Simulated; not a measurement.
Two isomers of C2H7NOSi: A = `N/C([SiH3])=C\O`, B = `CN[SiH2]C=O`.

Program: an electronic-structure code. Geometries: PBE0-D4/def2-TZVP. ΔE: electronic, gas phase. CCSD(T)/CBS adds triple-zeta CCSD(T) − MP2 to the extrapolated MP2 energy (def2 sets, frozen cores). Functionals use def2-TZVPP. B3LYP here is the variant with VWN-RPA as its local correlation; programs differ in this. Each species was taken in one conformer, which may not be the lowest.

Question: Which is lower in electronic energy at CCSD(T)/CBS, and by how much? (Estimate.)

Answer: the program gave: B, by 9.6 kcal/mol.

Question: Give E(B) − E(A) in kcal/mol with B2PLYP, B3LYP, CCSD(T)/def2-TZVPP, PBE0-D4, ωB97M-V, r2SCAN-D4, PBE-D4. (Estimate.)

Answer: the program gave: B2PLYP -10.7, B3LYP -10.6, CCSD(T)/def2-TZVPP -9.9, PBE0-D4 -7.0, ωB97M-V -9.5, r2SCAN-D4 -7.8, PBE-D4 -6.6. None reverses the order clearly.

Largest T1 diagnostic: 0.013.

In def2-TZVPP, CCSD(T) changes the Hartree–Fock value by +5.1 kcal/mol (the triples alone add +1.1 kcal/mol) and MP2 changes it by +5.6 kcal/mol.

Wall-clock times of runs on species here (12 atoms): PBE-D4/def2-TZVPP single point (2 runs), 2.2 to 2.7 s each; CCSD(T)/def2-TZVPP single point (2 runs), 2.7 to 3.2 min each. They ran on 4 threads of Arm Neoverse V1 or Arm Neoverse V2. The hosts were shared, and the program was a development build.
